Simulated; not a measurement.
The gradient vanishes at this geometry of Cl2Zn (charge +1), reached from a start meant as [ZnCl2]+.

```xyz
3

Zn    -1.5756    -0.3917     1.5106
Cl     1.5145     0.3765    -1.4521
Cl     0.0611     0.0152    -0.0586
```
Charge +1, spin multiplicity 2.

Task: A frequency calculation with r2SCAN/def2-TZVP, unrestricted follows. What does it show?

Result: Saddle of order 2, 197i, 197i cm⁻¹. Modes (cm⁻¹): 197i, 197i, 179, 401. The lowest imaginary mode moves mainly Cl3, Cl2. Stepping along it and relaxing lowers the energy by 43.5 kJ/mol: the bonds are kept (that point against this one: Cl–Zn 2.49 against 2.30 Å; Cl–Cl 2.00 against 2.05 Å; sorted bond angles differing by up to 80°, perhaps another electronic state), and the point group is then Cs (minimum). Another start of this set ends 148.0 kJ/mol lower than the final point (the intended structure, bonds Zn1–Cl2, Zn1–Cl3; D∞h). At the final point <S²> = 0.75. The multiplicity was held at 2; other spin states were not compared, and one may lie lower.
